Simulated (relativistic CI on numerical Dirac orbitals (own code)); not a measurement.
## Radial parameters of Md XXXIV

Computed by Dirac-Coulomb-Breit CI, KLI orbitals optimised for each configuration, QED by a radiative potential, unscaled Slater integrals (own radial code, finite nucleus).

Slater integrals F^k, G^k are unscaled and averaged over j, outside the closed core [Kr] 4d10 4f14; ζ comes from projecting the Hamiltonian with its Breit term on Σ l·s of the shell.

- 5s2 5p5 5d: ζ(5p) = 678980, F^2(5p,5d) = 172620, G^1(5p,5d) = 213690, G^3(5p,5d) = 136860, ζ(5d) = 70724 cm⁻¹; <r>(5p) = 0.5719, <r^2>(5p) = 0.3664, <r>(5d) = 0.6193, <r^2>(5d) = 0.4312 (bohr units).
- 5s 5p6 5d: G^2(5s,5d) = 158260, ζ(5d) = 70668 cm⁻¹; <r>(5s) = 0.5249, <r^2>(5s) = 0.3074, <r>(5d) = 0.6191, <r^2>(5d) = 0.431 (bohr units).
- 5s2 5p5 5f: ζ(5p) = 680080, F^2(5p,5f) = 162560, G^2(5p,5f) = 150730, G^4(5p,5f) = 105660, ζ(5f) = 12381 cm⁻¹; <r>(5p) = 0.5718, <r^2>(5p) = 0.3664, <r>(5f) = 0.6571, <r^2>(5f) = 0.4896 (bohr units).

Averages of the first 10 configurations, taken without configuration mixing, which lowers the lowest level and can move excited configurations by several eV; other configurations of the list can lie among them:

| Configuration | Parity | States | Average energy above the lowest level (eV) |
| --- | --- | --- | --- |
| 5s2 5p6 | even | 1 | 0.1 |
| 5s2 5p5 5d | odd | 60 | 187.2 |
| 5s 5p6 5d | even | 20 | 366.9 |
| 5s2 5p5 5f | even | 84 | 366.5 |
| 5s2 5p5 5g | odd | 108 | 524.6 |
| 5s 5p6 5f | odd | 28 | 546.8 |
| 5s2 5p5 6s | odd | 12 | 405.6 |
| 5s 5p6 5g | even | 36 | 705.0 |
| 5p6 5d2 | even | 45 | 737.7 |
| 5p5 5d3 | odd | 720 | 922.9 |

Time and hardware: the calculation behind this needed 2.3 s (wall time) on one thread of Arm Neoverse N1. The host was shared with other jobs.
